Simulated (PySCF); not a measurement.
C2H7ClOSi, SMILES C(C[SiH2]Cl)O. Atoms are numbered in the order given.

```xyz
12

O     -2.3881     0.4520     1.0527
C     -2.2358    -0.2849    -0.1516
C     -0.8875    -0.0050    -0.8166
Si     0.4918     0.0237     0.4750
Cl     2.3172    -0.1488    -0.5349
H     -2.4322     1.3920     0.8300
H     -2.2934    -1.3450     0.1421
H     -3.0757    -0.0989    -0.8489
H     -0.6540    -0.7652    -1.5810
H     -0.8932     0.9682    -1.3401
H      0.3736    -1.1319     1.4012
H      0.5438     1.3020     1.2288
```

Geometry: B3LYP-D3(BJ)/def2-SVP. Other conformers were not sampled.

These are M06-2X/def2-TZVP run with PySCF values and carry that method's errors.

ESP charges are fitted to the potential on shells at 1.4 to 2.0 van der Waals radii. Atomic charges (e):

| atom | Löwdin | ESP fit | meta-Löwdin | Mulliken | IAO |
|---|---|---|---|---|---|
| O1 | -0.04 | -0.61 | -0.54 | -0.47 | -0.56 |
| C2 | -0.38 | 0.12 | 0.03 | -0.09 | -0.03 |
| C3 | -0.42 | -0.30 | -0.47 | -0.48 | -0.58 |
| Si4 | 0.01 | 0.26 | 0.72 | 0.40 | 0.86 |
| Cl5 | 0.16 | -0.20 | -0.34 | -0.26 | -0.36 |
| H6 | 0.18 | 0.43 | 0.34 | 0.32 | 0.35 |
| H7 | 0.13 | 0.11 | 0.12 | 0.15 | 0.15 |
| H8 | 0.12 | 0.03 | 0.10 | 0.14 | 0.13 |
| H9 | 0.15 | 0.10 | 0.13 | 0.16 | 0.16 |
| H10 | 0.14 | 0.11 | 0.11 | 0.17 | 0.14 |
| H11 | -0.03 | -0.01 | -0.10 | -0.01 | -0.13 |
| H12 | -0.04 | -0.04 | -0.10 | -0.02 | -0.13 |

Computed Mayer and Wiberg (Löwdin basis) orders of the bonds:
| bond | Mayer | Wiberg |
|---|---|---|
| O1–C2 | 0.93 | 1.56 |
| C2–C3 | 0.94 | 1.28 |
| C3–Si4 | 0.96 | 1.13 |
| Si4–Cl5 | 1.12 | 1.75 |
| O1–H6 | 0.89 | 1.02 |
| C2–H7 | 0.97 | 0.87 |
| C2–H8 | 0.98 | 0.88 |
| C3–H9 | 0.94 | 0.84 |
| C3–H10 | 0.94 | 0.84 |
| Si4–H11 | 0.96 | 0.94 |
| Si4–H12 | 0.95 | 0.94 |
